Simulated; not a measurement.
Reaction (substitution at a C–Si bond): `C[Si](N)(N)N` + `O[SiH](F)[O][GeH3]` → `CO[SiH](F)[O][GeH3]` + `N[SiH](N)N`

Isolated molecules relaxed with PBE0-D4/def2-TZVP; ΔE leaves out vibrations. CCSD(T)/CBS adds triple-zeta CCSD(T) − MP2 to the extrapolated MP2 energy (def2 sets, frozen cores). Functionals use def2-TZVPP. For Ge outer-core shells are correlated without core-valence functions, which leaves a few kJ/mol of doubt a bond. Scalar relativity is left out up to krypton. Each species was taken in one conformer, which may not be the lowest.

| level | ΔE (kJ/mol) | difference from CCSD(T)/CBS |
| --- | --- | --- |
| LDA (SPW92) | 100.5 | -2.0 |
| PBE-D4 | 98.9 | -3.6 |
| BLYP-D4 | 92.4 | -10.1 |
| r2SCAN-D4 | 102.0 | -0.5 |
| B97M-V | 100.5 | -2.0 |
| PBE0-D4 | 100.9 | -1.6 |
| r2SCAN0-D4 | 103.1 | 0.6 |
| ωB97M-V | 101.0 | -1.5 |
| PBE0 | 99.0 | -3.5 |
| BHLYP | 91.3 | -11.2 |
| CAM-B3LYP | 91.8 | -10.7 |
| CCSD(T)/def2-SVP | 78.8 | -23.7 |
| SCS-MP2/def2-TZVPP | 97.2 | -5.3 |
| HF/def2-QZVPP | 82.7 | -19.8 |
| SCS-MP2/def2-QZVPP | 99.0 | -3.5 |
| HF/CBS(def2) | 82.6 | -19.9 |
| CCSD(T)/CBS | 102.5 | 0 |

Problem. What do rigid-rotor, harmonic-oscillator terms from PBE0-D4/def2-TZVP frequencies (298.15 K, 1 bar) make of the CCSD(T)/CBS value? (Best estimate.)

Solution. The program gave: ΔZPE = +0.7 kJ/mol, ΔH = +102.6 kJ/mol, ΔS = 4 J/(mol·K), ΔG = +101.3 kJ/mol. Modes under 50 cm⁻¹ make the entropy rough.

Largest T1 diagnostic among the species: 0.012.

From BLYP to BHLYP (50 % exact exchange), in def2-TZVPP and without D4, ΔE moves by +3.6 kJ/mol. Leaving LDA and LC-ωPBE aside and taking each functional with its dispersion term where it has one, the values spread over 10.7 kJ/mol, from BLYP-D4 to r2SCAN0-D4. LDA lies +3.8 kJ/mol from PBE without D4. The D4 term adds +3.6 kJ/mol with B3LYP and +1.9 kJ/mol with PBE0; it sums over pairs of atoms, weighted by their polarisabilities, and B3LYP, whose exchange is more repulsive, gets the larger term.

B3LYP here is the variant with VWN-RPA as its local correlation; programs differ in this.

CCSD(T)/CBS has its own doubt, a few kJ/mol and more with outer-core shells, so smaller differences from it don't rank the levels.

Wall-clock times of runs on species here (10 to 14 atoms): BLYP-D4/def2-TZVPP single point (4 runs), 1.5 to 3.9 s each on 3 to 4 threads, plus one NVIDIA H100 GPU for one of the runs; r2SCAN-D4/def2-TZVPP single point (4 runs), 2.8 to 6 s each on 3 to 4 threads, plus one NVIDIA H100 GPU for one of the runs; wB97M-V/def2-TZVPP single point (4 runs), 7.5 to 10 s each on 3 to 4 threads, plus one NVIDIA H100 GPU for one of the runs; PBE0-D4/def2-TZVP vibrational analysis (4 runs), 89 s to 2.9 min each on 3 to 4 threads, plus one NVIDIA H100 GPU for one of the runs. They ran on various Arm Neoverse and Intel Xeon processors (where recorded). Some hosts and some GPUs were shared, so the times are rough. The program was a development build.
